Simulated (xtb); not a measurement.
The aim was a calculation of C2H6OZn, charge +1, doublet, at a GFN2-xTB geometry (such geometries of metal compounds can be far from the true shape) (a state made from the parent by changing its charge; the spin is typed, not shown lowest) with GFN2-xTB (xtb).

The xtb input:
```
$ xtb mol.xyz --gfn 2 --chrg 1 --uhf 1 --json

# file mol.xyz
11

Zn    0.66052758    0.07892966    0.31364256
C    -0.27977330   -0.97357347   -1.30584936
C    -1.66382522   -0.50934891   -1.22052085
H    -0.10309820   -2.01378381   -1.02993822
H     0.29217277   -0.62914423   -2.16804742
H    -1.78668687    0.55569570   -1.43614479
H    -2.17131394   -0.80146609   -0.29628646
H    -2.22781889   -1.02548261   -2.02047879
O    -0.27939928    1.10498785    1.32849314
H     0.07770294    1.60392264    2.07189514
```

The log (banner, timings and long lists left out):

```
########################################################################
[ERROR] Program stopped due to fatal error
-2- reading geometry input 'mol.xyz' failed
-1- Error: Atom number missmatch in xyz file
 --> mol.xyz:1:1-2
  |
1 | 11
  | ^^ found 10 atoms in input
  |
########################################################################
```

**Question.** What went wrong, and how is it mended?

**Answer.** The first line of the XYZ file counts one atom too many. The program stops before any SCF cycle: `-1- Error: Atom number missmatch in xyz file`. Mend: give the true count.
```diff
 # file mol.xyz
-11
+10
```
The mended run converges to -11.42798 Eh.
